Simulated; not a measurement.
Pulling on the Ga1–H2 bond in GaH5O (SMILES O.[GaH3]) (multiplicity 1 held, fragments rigid). Energies count from the point at 1.574 Å.
Geometry at that point (charge 0, multiplicity 1):
```xyz
7

Ga    -0.45035     0.23177    -0.07146
H     -0.65438     0.70893     1.41487
H      0.14123     1.26274    -1.11585
H     -1.22397    -1.02508    -0.61948
O      1.46732    -0.83528     0.30113
H      2.14120    -0.23298     0.63996
H      1.81826    -1.21609    -0.51342
```

Signs of static correlation in cc-pVTZ, with CASSCF(2,2), from runs.

```csv
R (Å),T1 of restricted CCSD,⟨S²⟩ of UHF,largest double amplitude of restricted CCSD,weight of the CASSCF reference in MRCISD,CASSCF natural occupations
1.259,0.008,0.000,0.029,0.911,1.99 0.01
1.417,0.008,0.000,0.028,0.911,1.98 0.02
1.574,0.008,0.000,0.024,0.911,1.98 0.02
1.732,0.009,0.000,0.024,0.911,1.97 0.03
1.889,0.009,0.000,0.033,0.911,1.96 0.04
2.125,0.011,0.000,0.083,0.911,1.94 0.06
2.361,0.014,…,0.125,0.911,1.90 0.10
2.755,0.023,0.620,0.182,0.912,1.81 0.19
3.149,0.039,0.847,0.328,0.912,1.68 0.32
3.621,…,0.951,0.505,0.913,1.47 0.53
4.251,0.103,0.992,0.766,0.913,1.24 0.76
5.038,0.130,1.002,1.007,0.913,1.10 0.90
```

Q: What belongs in the gaps?

A: 
- 2.361, ⟨S²⟩ of UHF: 0.068
- 3.621, T1 of restricted CCSD: 0.066

Doubts at one or more of the structures used: a restricted determinant that unrestricted orbitals would lower (R-CCSD(T)/cc-pVTZ); other coupled-cluster roots lie near (R-CCSD(T)/cc-pVTZ); T1 above 0.05 (R-CCSD(T)/cc-pVTZ, U-CCSD(T)/cc-pVTZ); a spin-contaminated determinant (U-CCSD(T)/cc-pVTZ).
